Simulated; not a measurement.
What each rung costs, and what it gives

Saddle point of C$_{2}$H$_{10}$AlN, singlet (CH₆AlN ([CH3][AlH][NH2]) + CH₄ → C₂H₈AlN ([CH3][Al]([CH3])[NH2]) + H₂; bonds formed: Al1–C6, H2–H5; bonds broken: Al1–H2, H5–C6), PBE0-D4/def2-TZVP structure:

```tsv
atom	x (Å)	y (Å)	z (Å)
Al1	-0.1299	-0.4133	-0.1369
H2	1.1437	-0.7531	-1.3036
C3	0.4317	-1.0374	1.6160
N4	-1.7846	-0.5709	-0.7757
H5	1.0216	0.2927	-1.1110
C6	0.5565	1.5641	-0.5383
H7	-0.0564	-0.4642	2.4101
H8	1.5123	-0.9380	1.7484
H9	0.1780	-2.0895	1.7736
H10	-2.3709	-1.3649	-0.5750
H11	-2.1333	-0.0961	-1.5925
H12	1.3653	1.8893	0.1165
H13	0.6603	2.0532	-1.5097
H14	-0.3941	1.9280	-0.1220
```

Barriers are electronic and count from the start structure reached by relaxing down the imaginary mode.

Computed with an electronic-structure code (basis: as named in each row); correlated methods freeze the cores. B3LYP uses VWN-RPA correlation. Extrapolation: Hartree–Fock as exp(−7.88 √X), correlation as X^−2.97.

Times are rough, for one single point on 4 threads of a shared host (AMD EPYC).

The estimate by CCSD(T) at an estimated basis limit (MP2 extrapolated from triple and quadruple zeta, plus CCSD(T) − MP2 in triple zeta) is 1.778 eV.

```csv
method,basis,time (s),barrier (eV),method less estimate
HF,STO-3G,under 1,3.585,1.806
PBE-D4,STO-3G,under 1,2.272,0.494
SPW92,def2-SVP,1,1.159,-0.619
B3LYP-D4,6-31G,2,2.207,0.428
PBE-D4,def2-SVP,2,1.453,-0.325
PBE0-D4,def2-SVP,2,1.591,-0.188
SPW92,def2-TZVPP,5,1.167,-0.611
PBE-D4,def2-TZVPP,6,1.458,-0.321
BLYP-D4,def2-TZVPP,7,1.661,-0.117
B3LYP-D4,def2-TZVPP,8,1.743,-0.035
wB97M-V,def2-SVP,8,1.739,-0.039
BHLYP-D4,def2-TZVPP,9,1.915,0.136
CAM-B3LYP-D4,def2-TZVPP,9,1.790,0.012
PBE0-D4,def2-TZVPP,10,1.580,-0.199
r2SCAN-D4,def2-TZVPP,10,1.508,-0.270
CCSD(T),def2-SVP,11,1.964,0.186
r2SCAN0-D4,def2-TZVPP,11,1.618,-0.161
B2PLYP,def2-TZVPP,13,1.807,0.029
PBE-QIDH,def2-TZVPP,13,1.708,-0.070
wB97X-V,def2-TZVPP,16,1.793,0.014
RPA on PBE,def2-TZVPP,16,1.842,0.064
wB97M-V,def2-TZVPP,17,1.769,-0.010
B97M-V,def2-TZVPP,19,1.715,-0.063
MP2,def2-QZVPP,58,1.744,-0.034
CCSD(T),def2-TZVPP,290,1.820,0.042
```

All methods are single points on the PBE0-D4 structures.

No T1 diagnostic of these runs exceeds 0.011.

Labels in which every atom is bracketed show which atoms are joined, not bond orders.
